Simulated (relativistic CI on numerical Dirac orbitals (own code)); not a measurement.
**Bk51+: q coefficients and field-shift factors**

These numbers are calculated, not measured: Dirac-Coulomb-Breit CI, orbitals from a KLI potential per configuration, derivatives by finite differences, unscaled Slater integrals, QED left out (own radial code, finite nucleus).

Configurations in the expansion (outside the closed core [Ar] 3d10): 4s2.4p6.4d10, 4s2.4p6.4d9.4f, 4s2.4p5.4d10.4f, 4s.4p6.4d10.4f, 4s2.4p6.4d9.5s, 4s2.4p6.4d9.5p. Double excitations out of closed p, d and f shells are left out; levels of such configurations are missing from the list, as are those of other unlisted configurations, and high levels can miss mixing partners.

With x = (α/α₀)² − 1 an excitation energy changes as ω = ω₀ + qx; K = 2q/ω₀ is the relative enhancement. Terms are leading LS components, so labels can repeat. The field-shift factor is F = δν/δ⟨r²⟩ for the transition from the lowest level.

Lowest level 4s2.4p6.4d10 1S_0.

| Level | ω₀ (cm⁻¹) | q (cm⁻¹) | K | F (GHz/fm²) |
| --- | --- | --- | --- | --- |
| 4s2.4p6.4d9.4f 3P°_0 | 2442930 | 18390 | 0.0151 | 135 |
| 4s2.4p6.4d9.4f 3P°_1 | 2484060 | 27860 | 0.0224 | 137 |
| 4s2.4p6.4d9.4f 3H°_5 | 2527322 | 14120 | 0.0112 | 137 |
| 4s2.4p6.4d9.4f 3D°_2 | 2538010 | 21200 | 0.0167 | 137 |
| 4s2.4p6.4d9.4f 3F°_3 | 2571156 | 18940 | 0.0147 | 137 |
| 4s2.4p6.4d9.4f 3G°_4 | 2578437 | 16470 | 0.0128 | 138 |
| 4s2.4p6.4d9.4f 3H°_6 | 2673505 | 173300 | 0.13 | 158 |
| 4s2.4p6.4d9.4f 1D°_2 | 2686489 | 176900 | 0.132 | 158 |
| 4s2.4p6.4d9.4f 3F°_4 | 2735039 | 176200 | 0.129 | 158 |
| 4s2.4p6.4d9.4f 3G°_5 | 2756071 | 175200 | 0.127 | 160 |
| 4s2.4p6.4d9.4f 3D°_3 | 2764880 | 175600 | 0.127 | 160 |
| 4s2.4p6.4d9.4f 3D°_1 | 2851136 | 281400 | 0.197 | 170 |
| 4s2.4p6.4d9.4f 3H°_4 | 3089544 | 603400 | 0.391 | 199 |

At this charge energies of transitions that change n are usually good to better than 1 %, and those within a shell (Δn = 0) to a few per cent.
